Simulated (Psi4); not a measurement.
Psi4 was given this input:
```
memory 2 GB

molecule mol {
0 3
Si   -0.000000   -0.000000   -1.119673
S     0.000000    0.000000    0.979714
}

set {
  basis sto-3g
  reference uks
}

energy('pbe0')
print_variables()
```

Task: What does this run give for the <S^2>, nuclear repulsion energy, dipole moment, number of basis functions, total energy?

Result: 
| Property | Value |
|---|---|
| <S^2> | 2.001 |
| nuclear repulsion energy | 56.4621 Eh |
| dipole moment | 0.18 D |
| number of basis functions | 18 |
| total energy | -679.5245 Eh |

These values belong to the state on which the SCF converged, which isn't shown to be the lowest.
